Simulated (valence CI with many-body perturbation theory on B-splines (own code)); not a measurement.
# Md XXIX: E2, M1 decay

Level of theory: relativistic CI+MBPT: five valence electrons over a frozen Dirac-Fock core [Xe] 4f14, radial functions for each j: 7 s, 7 p, 8 d, 6 f, 4 g, 1 h, with the one-electron correlation potential Σ1, the two-electron term Σ2, the three-electron term Σ3, Breit, model QED; selected CI, second order for the rest, scaled by the run's own slope (own B-spline code, finite nucleus).

The last digits are not significant, and no measured levels were compared; by estimate large intervals hold to a few tenths of a per cent, small ones and those within an open d or f shell to about a per cent. Among the levels kept, up to 410 cm⁻¹ of a level comes from second order outside the variational space, and about a tenth of that is noise between levels of different J, which matters for small intervals. Excitations out of the core, of the other parity, are not computed and may begin above about 100 eV (a cautious bound); beyond it only levels of the ground parity were kept, without lifetimes.

Lines 51 to 100 of 120 in falling wavelength, among levels below 808740 cm⁻¹, chosen from the decays that carry over 1 % of a level's rate. Wavelengths and rates use the calculated energies. Electric multipoles are in the length gauge, E1 and E2 with the static RPA response of the core. S is in atomic units (e²a₀⁴ for E2 and M2, e²a₀⁶ for E3), for M1 in squared Bohr magnetons. Weak lines are less certain than strong ones. Lines between different terms over intervals too small for the method are left out, as are lines whose strength nearly cancels.

Levels are named by their leading jj configuration (3d3/2^4 stands for four electrons in 3d with j = 3/2), which in mixed levels can hold well under half, so a name can repeat and another be missing. Letters in brackets count levels of one name in rising energy.

```
λ vac (nm)                        Upper                        Lower  Type   A (s⁻¹)  S (a.u.)
     63.42    (5d3/2 5d5/2^4) J=7/2 [a]  (5d3/2^2 5d5/2^3) J=5/2 [b]    M1  2.67e+04  2.02e+00
     63.07        (5d3/2 5d5/2^4) J=9/2  (5d3/2^2 5d5/2^3) J=7/2 [b]    M1  1.56e+04  1.45e+00
     63.04    (5d3/2 5d5/2^4) J=5/2 [a]  (5d3/2^2 5d5/2^3) J=7/2 [a]    M1  3.82e+04  2.13e+00
     62.96     (5d3/2^2 5d5/2^3) J=13/2     (5d3/2^3 5d5/2^2) J=11/2    M1  1.19e+04  1.54e+00
     62.95  (5d3/2^3 5d5/2^2) J=3/2 [a]        (5d3/2^4 5d5/2) J=5/2    M1  7.85e+04  2.91e+00
     62.45  (5d3/2^2 5d5/2^3) J=3/2 [b]      (5d3/2^3 5d5/2^2) J=1/2    M1  6.09e+03  2.20e-01
     61.74        (5d3/2 5d5/2^4) J=9/2  (5d3/2^2 5d5/2^3) J=9/2 [b]    M1  4.75e+04  4.15e+00
     61.50    (5d3/2 5d5/2^4) J=3/2 [a]  (5d3/2^2 5d5/2^3) J=5/2 [b]    M1  2.34e+04  8.06e-01
     61.29  (5d3/2^2 5d5/2^3) J=3/2 [a]  (5d3/2^3 5d5/2^2) J=3/2 [a]    M1  7.11e+04  2.43e+00
     61.17  (5d3/2^2 5d5/2^3) J=7/2 [b]  (5d3/2^3 5d5/2^2) J=5/2 [b]    M1  1.54e+03  1.05e-01
     61.02    (5d3/2 5d5/2^4) J=5/2 [b]  (5d3/2^2 5d5/2^3) J=3/2 [b]    M1  2.90e+04  1.46e+00
     60.93    (5d3/2 5d5/2^4) J=3/2 [a]  (5d3/2^2 5d5/2^3) J=3/2 [a]    M1  8.21e+04  2.75e+00
     60.72  (5d3/2^2 5d5/2^3) J=5/2 [b]  (5d3/2^3 5d5/2^2) J=3/2 [a]    M1  1.20e+04  5.96e-01
     60.30  (5d3/2^2 5d5/2^3) J=5/2 [c]  (5d3/2^3 5d5/2^2) J=5/2 [b]    M1  2.61e+03  1.27e-01
     59.98  (5d3/2^2 5d5/2^3) J=9/2 [b]      (5d3/2^3 5d5/2^2) J=9/2    M1  5.66e+04  4.53e+00
     59.88       (5d3/2 5d5/2^4) J=11/2     (5d3/2^2 5d5/2^3) J=13/2    M1  1.80e+04  1.72e+00
     59.88  (5d3/2^2 5d5/2^3) J=3/2 [b]  (5d3/2^3 5d5/2^2) J=5/2 [b]    M1  2.03e+04  6.46e-01
     59.60  (5d3/2^2 5d5/2^3) J=5/2 [b]  (5d3/2^3 5d5/2^2) J=7/2 [a]    M1  2.72e+04  1.28e+00
     58.94    (5d3/2 5d5/2^4) J=3/2 [a]  (5d3/2^2 5d5/2^3) J=1/2 [a]    M1  6.07e+04  1.84e+00
     58.77  (5d3/2^2 5d5/2^3) J=7/2 [b]      (5d3/2^3 5d5/2^2) J=9/2    M1  1.66e+04  9.98e-01
     58.54      (5d3/2^3 5d5/2^2) J=9/2        (5d3/2^4 5d5/2) J=5/2    E2  7.18e+01  4.41e-02
     58.45    (5d3/2 5d5/2^4) J=7/2 [a]  (5d3/2^2 5d5/2^3) J=9/2 [a]    M1  5.44e+04  3.22e+00
     58.09  (5d3/2^2 5d5/2^3) J=1/2 [b]      (5d3/2^3 5d5/2^2) J=1/2    M1  3.49e+04  5.08e-01
     58.02  (5d3/2^2 5d5/2^3) J=7/2 [c]  (5d3/2^3 5d5/2^2) J=7/2 [b]    M1  2.15e+04  1.25e+00
     57.95  (5d3/2^2 5d5/2^3) J=7/2 [a]  (5d3/2^3 5d5/2^2) J=5/2 [a]    M1  2.13e+04  1.23e+00
     56.98  (5d3/2^2 5d5/2^3) J=9/2 [b]     (5d3/2^3 5d5/2^2) J=11/2    M1  1.84e+04  1.26e+00
     56.46    (5d3/2 5d5/2^4) J=5/2 [a]  (5d3/2^2 5d5/2^3) J=5/2 [a]    M1  1.83e+05  7.34e+00
     56.34  (5d3/2^3 5d5/2^2) J=5/2 [b]        (5d3/2^4 5d5/2) J=5/2    M1  1.18e+03  4.68e-02
     56.34  (5d3/2^3 5d5/2^2) J=5/2 [b]        (5d3/2^4 5d5/2) J=5/2    E2  3.50e+02  1.06e-01
     56.27       (5d3/2 5d5/2^4) J=11/2  (5d3/2^2 5d5/2^3) J=9/2 [a]    M1  2.37e+04  1.88e+00
     56.19    (5d3/2 5d5/2^4) J=7/2 [a]  (5d3/2^2 5d5/2^3) J=7/2 [a]    M1  4.72e+04  2.48e+00
     55.44       (5d3/2 5d5/2^4) J=11/2     (5d3/2^2 5d5/2^3) J=11/2    M1  7.61e+04  5.77e+00
     55.07  (5d3/2^2 5d5/2^3) J=7/2 [c]  (5d3/2^3 5d5/2^2) J=5/2 [b]    M1  1.00e+04  4.97e-01
     55.07  (5d3/2^2 5d5/2^3) J=3/2 [c]  (5d3/2^3 5d5/2^2) J=3/2 [b]    M1  1.35e+04  3.35e-01
     55.01  (5d3/2^2 5d5/2^3) J=9/2 [b]  (5d3/2^3 5d5/2^2) J=7/2 [a]    M1  1.62e+04  9.98e-01
     54.24      (5d3/2^3 5d5/2^2) J=1/2        (5d3/2^4 5d5/2) J=5/2    E2  2.05e+02  1.72e-02
     54.22  (5d3/2^2 5d5/2^3) J=5/2 [c]  (5d3/2^3 5d5/2^2) J=3/2 [a]    M1  1.58e+04  5.61e-01
     54.11    (5d3/2 5d5/2^4) J=5/2 [b]  (5d3/2^2 5d5/2^3) J=5/2 [b]    M1  3.79e+04  1.34e+00
     54.00  (5d3/2^2 5d5/2^3) J=7/2 [b]  (5d3/2^3 5d5/2^2) J=7/2 [a]    M1  1.08e+03  5.06e-02
     53.87  (5d3/2^2 5d5/2^3) J=3/2 [b]  (5d3/2^3 5d5/2^2) J=3/2 [a]    M1  1.22e+04  2.84e-01
     53.66    (5d3/2 5d5/2^4) J=5/2 [b]  (5d3/2^2 5d5/2^3) J=3/2 [a]    M1  1.10e+04  3.78e-01
     53.56  (5d3/2^3 5d5/2^2) J=7/2 [b]        (5d3/2^4 5d5/2) J=5/2    M1  1.48e+03  6.74e-02
     53.32  (5d3/2^2 5d5/2^3) J=5/2 [c]  (5d3/2^3 5d5/2^2) J=7/2 [a]    M1  3.63e+04  1.22e+00
     53.12  (5d3/2^2 5d5/2^3) J=7/2 [c]      (5d3/2^3 5d5/2^2) J=9/2    M1  2.13e+04  9.46e-01
     52.81        (5d3/2 5d5/2^4) J=9/2  (5d3/2^2 5d5/2^3) J=9/2 [a]    M1  1.75e+03  9.54e-02
     52.75  (5d3/2^2 5d5/2^3) J=9/2 [c]  (5d3/2^3 5d5/2^2) J=7/2 [b]    M1  2.24e+04  1.22e+00
     52.35  (5d3/2^2 5d5/2^3) J=5/2 [d]  (5d3/2^3 5d5/2^2) J=3/2 [b]    M1  2.17e+04  6.93e-01
     52.27  (5d3/2^2 5d5/2^3) J=3/2 [a]  (5d3/2^3 5d5/2^2) J=5/2 [a]    M1  4.38e+04  9.27e-01
     52.08        (5d3/2 5d5/2^4) J=9/2     (5d3/2^2 5d5/2^3) J=11/2    M1  1.62e+04  8.49e-01
     50.96        (5d3/2 5d5/2^4) J=9/2  (5d3/2^2 5d5/2^3) J=7/2 [a]    M1  2.39e+04  1.17e+00
```

Time and hardware: the run behind this needed 17 min (wall time) on one thread of Intel Xeon at 2.3 GHz. The host was shared, so the time is rough.
